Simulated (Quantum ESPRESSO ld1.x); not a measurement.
K18+, configuration 1s1. Calculated with ld1.x of Quantum ESPRESSO 7.5: non-relativistic Kohn-Sham, BLYP, spin-unpolarised, spherical densities, point nucleus; without spin polarisation the odd electron is poorly described.

Radial electron density D(r) = 4 pi r^2 rho(r):

| r (bohr) | D(r) (e/bohr) |
|---|---|
| 0.003878 | 0.3549 |
| 0.004269 | 0.4237 |
| 0.004699 | 0.5050 |
| 0.005172 | 0.6010 |
| 0.005648 | 0.7037 |
| 0.006217 | 0.8344 |
| 0.006844 | 0.9872 |
| 0.007533 | 1.165 |
| 0.008292 | 1.372 |
| 0.009128 | 1.610 |
| 0.01005 | 1.883 |
| 0.01106 | 2.196 |
| 0.01217 | 2.550 |
| 0.0134 | 2.949 |
| 0.01475 | 3.394 |
| 0.01624 | 3.886 |
| 0.01787 | 4.424 |
| 0.01967 | 5.006 |
| 0.02166 | 5.624 |
| 0.02384 | 6.272 |
| 0.02603 | 6.880 |
| 0.02865 | 7.545 |
| 0.03154 | 8.191 |
| 0.03472 | 8.796 |
| 0.03822 | 9.331 |
| 0.04207 | 9.767 |
| 0.04631 | 10.07 |
| 0.05097 | 10.23 |
| 0.05611 | 10.20 |
| 0.06176 | 9.969 |
| 0.06799 | 9.540 |
| 0.07484 | 8.917 |
| 0.08238 | 8.120 |
| 0.09068 | 7.186 |
| 0.09981 | 6.162 |
| 0.1099 | 5.104 |
| 0.12 | 4.154 |
| 0.1321 | 3.188 |
| 0.1454 | 2.337 |
| 0.16 | 1.629 |
| 0.1761 | 1.075 |
| 0.1939 | 0.6672 |
| 0.2134 | 0.3874 |
| 0.2349 | 0.2090 |
| 0.2586 | 0.1041 |
| 0.2847 | 0.04753 |
| 0.3133 | 0.01974 |
| 0.3449 | 0.007401 |
| 0.3797 | 0.002477 |
| 0.4179 | 0.0007269 |
| 0.46 | 0.0001829 |

D(r) has 1 maximum, at r = 0.0526 bohr.

Time and hardware: the run behind this took 1 s of wall time on one thread (processor not recorded).
